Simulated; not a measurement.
The same molecule with X = O, S, Se. PBE0-D4/def2-TZVP geometries, multiplicity 1. Each molecule was computed in one conformer, which needn't be the lowest.

Scalar relativity is left out up to krypton. Spin–orbit coupling is left out; it splits and shifts lone-pair levels of the heavy atoms by tenths of an eV.

| X | molecule | mean X–C bond length / Å | mean X–Si bond length / Å | HOMO energy (ωB97M-V/def2-TZVPP) / eV | LUMO energy (PBE/def2-TZVPP) / eV | size of the dipole moment (PBE/def2-TZVPP) / D |
| --- | --- | --- | --- | --- | --- | --- |
| O | `CO[SiH](F)Cl` | 1.415 | 1.609 | -11.42 | 0.13 | 1.48 |
| S | `CS[SiH](F)Cl` | 1.819 | 2.095 | -9.75 | -1.22 | 1.37 |

Question: Give the row for X = Se, `C[Se][SiH](F)Cl`. (Best estimate.)

Answer: Computed: 
| X | molecule | mean X–C bond length / Å | mean X–Si bond length / Å | HOMO energy (ωB97M-V/def2-TZVPP) / eV | LUMO energy (PBE/def2-TZVPP) / eV | size of the dipole moment (PBE/def2-TZVPP) / D |
| --- | --- | --- | --- | --- | --- | --- |
| Se | `C[Se][SiH](F)Cl` | 1.961 | 2.242 | -9.26 | -1.56 | 2.34 |

From O to Se the mean X–C bond length rises at each step, by 0.546 Å in all; the mean X–Si bond length rises at each step, by 0.633 Å in all; the HOMO energy (ωB97M-V/def2-TZVPP) rises at each step, by 2.16 eV in all; the LUMO energy (PBE/def2-TZVPP) falls at each step, by 1.69 eV in all. Bonds lengthen as the atom grows down the group. Dipoles are sizes alone, and their direction can turn along the series.

Positive LUMOs are unbound, so they and the gaps depend on the basis.

Wall times of runs on species here (9 atoms): PBE0-D4/def2-TZVPP single point (3 runs), 1.3 to 7 s each; B97M-V/def2-TZVPP single point (3 runs), 3.4 to 19 s each; wB97M-V/def2-TZVPP single point (3 runs), 4.2 to 23 s each; PBE0-D4/def2-TZVP relaxation (3 runs), 12 to 99 s each; PBE0-D4/def2-TZVP vibrational analysis (3 runs), 58 s to 5.1 min each. They ran on 4 threads of Arm Neoverse V1 or Intel Xeon 6975P-C (where recorded). Some hosts were shared with other jobs. The program was a development build.
